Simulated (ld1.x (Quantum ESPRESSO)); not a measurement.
## Transferability test, TM potential for copper

- Element: copper
- Generator: ld1.x (Quantum ESPRESSO) 7.5
- Type: norm-conserving Troullier–Martins (Kleinman–Bylander form)
- Functional: Wu–Cohen
- Relativity: scalar-relativistic
- Frozen core: [Ne]
- Valence charge: 19
- Reference configuration: 3s2 3p6 3d10 4s0 4p0 (charge +1)
- Partial waves: 3s (bound): rc 0.95 bohr; 3p (bound): rc 0.95 bohr; 3d (bound): rc 1.50 bohr
- Local potential: the d channel
- Core correction: none

Energies are relative to the spin-unpolarised reference configuration 3s2 3p6 3d10 4s0 4p0; without spin polarisation the order of configurations can differ from experiment. Not all tests gave a result: 1 of 7 tests not solved or not reliable. Left out of the table: 3s2 3p6 3d10 4s0 4p1 (solver errors, printed error -4603 eV). The frozen-core shift is the all-electron ΔE with the core orbitals held at their reference shape minus the fully relaxed ΔE.

| valence configuration | charge | ΔE all-electron (eV) | error AE − PS (meV) | frozen-core shift (meV) |
| --- | --- | --- | --- | --- |
| 3s2 3p6 3d10 4s1 4p0 | 0 | -8.092 | -144 | -1.7 |
| 3s2 3p6 3d9 4s0 4p0 | +2 | 21.338 | -58 | -1.9 |
| 3s2 3p6 3d8 4s0 4p0 | +3 | 60.371 | -227 | -5.0 |
| 3s2 3p6 3d10 4s0.5 4p0 | +0.5 | -4.941 | -79 | -0.9 |
| 3s2 3p6 3d7 4s0 4p0 | +4 | 120.098 | -336 | -8.9 |
| 3s2 3p5 3d10 4s1 4p0 | +1 | 71.378 | -251 | +24 |

Levels in the configuration 3s2 3p5 3d10 4s1 4p0:

```
level  all-electron (eV)  pseudo (eV)
   3s           -130.285     -130.551
   3p            -87.738      -87.904
   3d            -19.731      -19.685
   4s            -13.695      -13.648
```

A variational frozen-core shift is positive and of second order in the change. This column holds negative values, so the frozen-core run of ld1.x carries numerical noise or an error of first order here, and the column gives no more than the rough size of the effect.

Time and hardware: the calculation behind this needed 4.1 s (wall time) on one thread (processor not recorded).
